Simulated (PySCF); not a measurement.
C4NiO4, triplet, geometry from GFN2-xTB (such geometries of metal compounds can be far from the true shape) (the multiplicity is a formal guess). Base run: PySCF with DF-TPSS/6-31G.

Here is a job for PySCF.
```python
from pyscf import gto, scf, dft

mol = gto.Mole()
mol.atom = '''
    Ni    0.00716958   -0.10500143    0.01268460
    O     0.22122403    1.62077870   -2.32824685
    C     0.20544043    0.89508940   -1.43958209
    O     0.43859388   -1.16884035    2.72846362
    C     0.32501575   -1.06946072    1.58641306
    O    -0.23381663   -1.83020528   -2.36616662
    C    -0.15307730   -1.44864736   -1.28221529
    O    -0.47403876    2.08179512    1.88096077
    C    -0.34678697    1.17498776    1.18950829
'''
mol.basis = '6-31g'
mol.spin = 2
mol.verbose = 4
mol.symmetry = True
mol.build()

mf = dft.UKS(mol)
mf.xc = 'tpss'
mf = mf.density_fit(auxbasis='def2-universal-jkfit')
mf.kernel()
mf.analyze()
```

Each row names what was changed in the base input (with any setting that the change needs).

```
change                               ΔE vs base (eV)  point group used  SCF cycles        outcome
-----------------------------------  ---------------  ----------------  ----------  -------------
base                                            0.00                C2          25      converged
symmetry = off                                  0.00                C1          34      converged
irrep_nelec = A:(21, 22) B:(22, 19)             4.86                C2          45      converged
irrep_nelec = A:(23, 22) B:(20, 19)                -                 -          50  not converged
```

Open shells are given as the SCF converged; they aren't shown to be the lowest states, and a large step between rows can be another state.
